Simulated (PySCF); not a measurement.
Someone meant to run PySCF with MP2/STO-3G on C3H9BO3, charge -1, doublet, at a GFN2-xTB geometry (a state made from the parent by changing its charge; the spin is typed, not shown lowest) (in this run its highest filled SCF level lies above zero, so its values depend strongly on the basis, on diffuse functions most of all).

PySCF was given this input:
```python
from pyscf import gto, scf, mp

mol = gto.M(
    atom='''
B    -0.669908    0.180050    0.466431
O     0.221680    1.262740    1.001471
C     1.104783    1.889063    0.140636
H     0.577601    2.441160   -0.653878
H     1.707045    2.608074    0.721193
H     1.791164    1.185728   -0.357469
O    -0.231404   -1.203308    0.905440
C     1.112359   -1.515235    0.743944
H     1.759268   -0.849759    1.337561
H     1.282802   -2.551247    1.082984
H     1.434467   -1.442724   -0.309349
O    -0.687680    0.281093   -1.073534
C    -1.369560   -0.712023   -1.725506
H    -1.174372   -1.706881   -1.296308
H    -2.469290   -0.556209   -1.693183
H    -1.065409   -0.723413   -2.785166
''',
    basis='sto-3g',
    charge=-1,
    spin=1,
    verbose=4,
)

mf = scf.UHF(mol)
mf.max_cycles = 200
mf.conv_tol = 1e-2
mf.kernel()

pt = mp.MP2(mf)
pt.kernel()
print('E(MP2) = %.10f' % pt.e_tot)
```

What the program printed (banner, timings and long lists left out):

```
PySCF version 2.14.0

[INPUT] verbose = 4
[INPUT] num. atoms = 16
[INPUT] num. electrons = 57
[INPUT] charge = -1
[INPUT] spin (= nelec alpha-beta = 2S) = 1
[INPUT] symmetry False subgroup None
[INPUT] Mole.unit = angstrom
[INPUT] Symbol           X                Y                Z      unit          X                Y                Z       unit  Magmom
[INPUT]  1 B     -0.669908000000   0.180050000000   0.466431000000 AA   -1.265942648655   0.340245188728   0.881426846007 Bohr   0.0
[INPUT]  2 O      0.221680000000   1.262740000000   1.001471000000 AA    0.418914487294   2.386232766533   1.892505911694 Bohr   0.0
[INPUT]  3 C      1.104783000000   1.889063000000   0.140636000000 AA    2.087737297075   3.569811702049   0.265763523254 Bohr   0.0
[INPUT]  4 H      0.577601000000   2.441160000000  -0.653878000000 AA    1.091507699275   4.613123826243  -1.235650338878 Bohr   0.0
[INPUT]  5 H      1.707045000000   2.608074000000   0.721193000000 AA    3.225847532308   4.928545572599   1.362857252953 Bohr   0.0
[INPUT]  6 H      1.791164000000   1.185728000000  -0.357469000000 AA    3.384809404180   2.240701178228  -0.675518508022 Bohr   0.0
[INPUT]  7 O     -0.231404000000  -1.203308000000   0.905440000000 AA   -0.437290184129  -2.273922563498   1.711033622226 Bohr   0.0
[INPUT]  8 C      1.112359000000  -1.515235000000   0.743944000000 AA    2.102053862195  -2.863379164355   1.405850412013 Bohr   0.0
[INPUT]  9 H      1.759268000000  -0.849759000000   1.337561000000 AA    3.324534699711  -1.605811781884   2.527623964899 Bohr   0.0
[INPUT] 10 H      1.282802000000  -2.551247000000   1.082984000000 AA    2.424144452044  -4.821158106118   2.046543157286 Bohr   0.0
[INPUT] 11 H      1.434467000000  -1.442724000000  -0.309349000000 AA    2.710749764726  -2.726353233337  -0.584584886908 Bohr   0.0
[INPUT] 12 O     -0.687680000000   0.281093000000  -1.073534000000 AA   -1.299526861341   0.531188785532  -2.028685245409 Bohr   0.0
[INPUT] 13 C     -1.369560000000  -0.712023000000  -1.725506000000 AA   -2.588093311159  -1.345528464391  -3.260733766294 Bohr   0.0
[INPUT] 14 H     -1.174372000000  -1.706881000000  -1.296308000000 AA   -2.219241448358  -3.225537617224  -2.449667093083 Bohr   0.0
[INPUT] 15 H     -2.469290000000  -0.556209000000  -1.693183000000 AA   -4.666281822127  -1.051082678018  -3.199652148769 Bohr   0.0
[INPUT] 16 H     -1.065409000000  -0.723413000000  -2.785166000000 AA   -2.013331220647  -1.367052444950  -5.263200951450 Bohr   0.0

nuclear repulsion = 317.048046732606
number of shells = 30
number of NR pGTOs = 132
number of NR cGTOs = 44
basis = sto-3g
ecp = {}

******** <class 'pyscf.scf.uhf.UHF'> ********
method = UHF
initial guess = minao
damping factor = 0
level_shift factor = 0
DIIS = <class 'pyscf.scf.diis.CDIIS'>
diis_start_cycle = 1
diis_space = 8
diis_damp = 0
SCF conv_tol = 0.01
SCF conv_tol_grad = None
SCF max_cycles = 50
direct_scf = True
direct_scf_tol = 1e-13
number electrons alpha = 29  beta = 28
<class 'pyscf.scf.uhf.UHF'> does not have attributes  max_cycles
Set gradient conv threshold to 0.1
init E= -364.228755856651

cycle= 1 E= -363.023500992756  delta_E= 1.21  |g|= 0.534  |ddm|= 3.46
cycle= 2 E= -363.243441706354  delta_E= -0.22  |g|= 0.144  |ddm|= 0.934
cycle= 3 E= -363.259941429449  delta_E= -0.0165  |g|= 0.0423  |ddm|= 0.226
cycle= 4 E= -363.262703431821  delta_E= -0.00276  |g|= 0.0119  |ddm|= 0.126
Extra cycle  E= -363.26291101547  delta_E= -0.000208  |g|= 0.00709  |ddm|= 0.0254
converged SCF energy = -363.26291101547  <S^2> = 0.75191924  2S+1 = 2.0019183

******** <class 'pyscf.mp.ump2.UMP2'> ********
nocc = (np.int64(29), np.int64(28)), nmo = (44, 44)
E(UMP2) = -363.548369205262  E_corr = -0.285458189792575
E(SCS-UMP2) = -363.571274197674  E_corr = -0.308363182204329
E_corr(same-spin) = -0.0394461294770317
E_corr(oppo-spin) = -0.246012060315543
E(MP2) = -363.5483692053
```

What went wrong, and how is it mended?

mf.max_cycles is no attribute (max_cycle is), and conv_tol is loose. The run ends without an error, but with the wrong result: -363.54837 Eh against -363.54813 Eh for the correct input (-0.148 kcal/mol). Signs: MP2 correlation energy -0.2855 Eh in place of -0.2851 Eh. Mend: drop both lines.
```diff
 mf = scf.UHF(mol)
-mf.max_cycles = 200
-mf.conv_tol = 1e-2
 mf.kernel()
```
